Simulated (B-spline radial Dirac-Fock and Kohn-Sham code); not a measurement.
## How the binding energies of Md⁺ add up

System: the Md⁺ ion, [Rn] 5f12 7s2 (not the ground configuration); nuclear rms radius 5.8921 fm (A = 258).

These are calculated numbers from an atomic code on a B-spline grid; the model is ΔSCF Dirac-Fock with Breit, self-energy and vacuum polarisation, finite nucleus, configuration average. Correlation energy is missing from these numbers. Energies are counted from the vacuum level. Subshells whose hole state is unreliable or did not converge are left out.

All terms are in eV, carry their sign (relaxation lowers the binding energy) and add up to the binding energy; ⟨r⟩ is the mean radius of the orbital in the initial state.

```
subshell  −ε (Koopmans)  relaxation    Breit  self-energy  vacuum polarisation  binding energy  ⟨r⟩ (bohr)
      1s       146685.8     -116.74  -668.93      -505.10               146.17        145541.1       0.012
      2s        28638.5      -70.76   -87.46       -88.46                25.15         28417.0       0.049
   2p1/2        27688.4      -77.40  -145.15       -12.38                 4.19         27457.7       0.039
   2p3/2        21524.3      -69.11   -71.02        -8.25                -0.70         21375.3       0.050
      3s         7541.3      -41.83   -18.05       -20.78                 5.98          7466.6       0.127
   3p1/2         7105.4      -43.73   -30.25        -3.48                 1.11          7029.0       0.119
   3p3/2         5638.1      -39.13   -13.83        -2.29                -0.22          5582.6       0.139
   3d3/2         4966.8      -43.26   -12.89         1.20                -0.25          4911.6       0.120
   3d5/2         4689.0      -41.83    -8.57         0.52                -0.23          4638.9       0.126
      4s         2080.1      -21.54    -4.41        -5.72                 1.66          2050.1       0.274
   4p1/2         1876.2      -21.85    -7.50        -0.85                 0.30          1846.3       0.271
   4p3/2         1471.6      -19.40    -2.91        -0.54                -0.08          1448.7       0.309
   4d3/2         1151.8      -19.91    -2.35         0.37                -0.08          1129.9       0.303
   4d5/2         1080.0      -19.23    -1.26         0.20                -0.08          1059.7       0.314
      5s          507.5      -10.04    -1.06        -1.51                 0.44           495.3       0.561
   5p1/2          420.8       -9.72    -1.77        -0.18                 0.07           409.2       0.577
   5p3/2          316.1       -8.18    -0.56        -0.09                -0.03           307.2       0.656
   5d3/2          187.3       -7.27    -0.33         0.12                -0.03           179.8       0.717
   5d5/2          171.3       -6.82    -0.10         0.08                -0.03           164.5       0.745
      5f          26.94       -4.30     0.13         0.07                -0.02           22.83       1.042
      6s          86.88       -2.53    -0.19        -0.30                 0.09           83.95       1.234
   6p1/2          57.93       -2.27    -0.28        -0.01                 0.01           55.37       1.357
   6p3/2          39.70       -1.53    -0.06         0.01                -0.01           38.11       1.624
      7s          12.95       -0.17    -0.01        -0.03                 0.01           12.75       3.412
```

For the deepest level, K (1s), the Breit terms make up -0.460 % of the binding energy, QED -0.247 % and orbital relaxation -0.080 %.

Spin-orbit splittings: 2p 6082.4 eV, 3p 1446.4 eV, 3d 272.7 eV, 4p 397.6 eV, 4d 70.22 eV, 5p 101.9 eV, 5d 15.30 eV.
